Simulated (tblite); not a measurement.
Species: C₆H₉F₃P (charge +1).
Numbering: `[CH3:1][CH:2]([CH3:3])[P@H+:4]1[CH:5]=[C:6]1[C:7]([F:8])([F:9])[F:10]` (hydrogens: H11, H12, H13 on C1; H14 on C2; H15, H16, H17 on C3; H18 on P4; H19 on C5)
Bond orders are those of one Lewis drawing.

Computed with GFN2-xTB (tblite), gas phase: L-BFGS steps from a force-field or distance-geometry start until the largest atomic force falls under 0.01 eV/Å.

Step 31: E = -914.5556 eV
```
atom  x, y, z in Å  |  force x, y, z in eV/Å
C1     -2.2330   -1.0261    0.9628    0.005   0.006   0.012
C2     -1.3321   -0.4285   -0.1087    0.033   0.024  -0.034
C3     -1.3192    1.0939   -0.1028   -0.014   0.082   0.014
P4      0.4093   -1.0698    0.1019    0.021   0.083  -0.014
C5      1.5527   -0.9810   -1.2816    0.057  -0.008   0.038
C6      1.7911   -0.0346   -0.3801    0.020   0.008  -0.027
C7      2.6865    1.1351   -0.1007   -0.006  -0.021   0.036
F8      3.4807    0.8760    0.9349   -0.009  -0.006   0.009
F9      1.9618    2.2152    0.1991    0.010  -0.022  -0.037
F10     3.4428    1.4088   -1.1561   -0.058   0.017   0.044
H11    -3.2649   -0.7862    0.7174   -0.021  -0.013   0.031
H12    -2.1455   -2.1100    1.0142   -0.007  -0.017  -0.017
H13    -2.0184   -0.6064    1.9423    0.035  -0.003   0.033
H14    -1.6415   -0.7790   -1.0996   -0.024  -0.080  -0.054
H15    -1.0790    1.4948    0.8774    0.034  -0.012   0.083
H16    -0.6221    1.5129   -0.8257    0.031  -0.041  -0.050
H17    -2.3112    1.4458   -0.3709   -0.063   0.028  -0.007
H18     0.7498   -2.0048    1.0671   -0.036   0.029  -0.042
H19     1.8825   -1.3467   -2.2334   -0.008  -0.054  -0.017
```

Step 32: E = -914.5578 eV
```
atom  x, y, z in Å  |  force x, y, z in eV/Å
C1     -2.2305   -1.0263    0.9617   -0.006   0.004   0.024
C2     -1.3364   -0.4257   -0.1141    0.054  -0.047  -0.021
C3     -1.3192    1.0958   -0.1023   -0.027   0.044   0.000
P4      0.4059   -1.0656    0.0990    0.051   0.027   0.000
C5      1.5567   -0.9819   -1.2795    0.034  -0.049  -0.009
C6      1.7894   -0.0316   -0.3810    0.035   0.009  -0.034
C7      2.6862    1.1365   -0.0998   -0.018  -0.008   0.031
F8      3.4778    0.8736    0.9367    0.002  -0.003   0.008
F9      1.9649    2.2185    0.1986   -0.023  -0.009  -0.005
F10     3.4419    1.4141   -1.1536   -0.024  -0.011   0.023
H11    -3.2643   -0.7864    0.7238   -0.019  -0.012   0.031
H12    -2.1443   -2.1109    1.0156    0.003   0.010  -0.038
H13    -2.0082   -0.6062    1.9395    0.025  -0.003   0.034
H14    -1.6487   -0.7768   -1.1049   -0.009  -0.060  -0.026
H15    -1.0774    1.4905    0.8804    0.031   0.000   0.051
H16    -0.6231    1.5122   -0.8279    0.030  -0.019  -0.032
H17    -2.3119    1.4448   -0.3695   -0.076   0.070  -0.002
H18     0.7455   -2.0061    1.0630   -0.053   0.071  -0.066
H19     1.8860   -1.3593   -2.2286   -0.010  -0.013   0.031
```

Q: Estimate the geometry and energy of step 33. (The exact step hangs on the optimiser's Hessian estimate; all steps are aligned on step 32, rigid shifts and turns removed.)

A: E = -914.5592 eV, largest force 0.121 eV/Å
```
atom  x, y, z in Å  |  force x, y, z in eV/Å
C1     -2.2290   -1.0263    0.9617   -0.002   0.004   0.024
C2     -1.3390   -0.4249   -0.1185    0.031  -0.060  -0.010
C3     -1.3203    1.0974   -0.1019   -0.030   0.005  -0.012
P4      0.4037   -1.0629    0.0946    0.048   0.001   0.003
C5      1.5611   -0.9833   -1.2788    0.023  -0.061  -0.028
C6      1.7885   -0.0297   -0.3825    0.038   0.001  -0.037
C7      2.6858    1.1370   -0.0987   -0.020   0.005   0.020
F8      3.4760    0.8713    0.9379    0.005   0.000   0.010
F9      1.9669    2.2203    0.1984   -0.046  -0.001   0.021
F10     3.4412    1.4171   -1.1516    0.005  -0.025   0.005
H11    -3.2644   -0.7865    0.7292   -0.005  -0.010   0.033
H12    -2.1436   -2.1114    1.0167    0.007   0.023  -0.048
H13    -2.0006   -0.6061    1.9384    0.017  -0.006   0.026
H14    -1.6565   -0.7759   -1.1088    0.012  -0.043   0.005
H15    -1.0761    1.4868    0.8835    0.022   0.002   0.007
H16    -0.6236    1.5109   -0.8293    0.015  -0.003  -0.008
H17    -2.3138    1.4459   -0.3683   -0.054   0.082   0.011
H18     0.7414   -2.0030    1.0603   -0.057   0.081  -0.069
H19     1.8926   -1.3674   -2.2252   -0.010   0.005   0.048
```

The energy changes by -0.0014 eV. The first-order estimate −F·Δx gives -0.0019 eV and the mean of the old and new forces, exact on a quadratic surface, -0.0014 eV. The step makes an angle of 70° with the force vector and moves no atom by more than 0.011 Å.

The cost below is that of the whole relaxation. On one thread of an Intel Xeon Platinum 8488C, no GPU (shared host), this took 1.6 s of wall time.
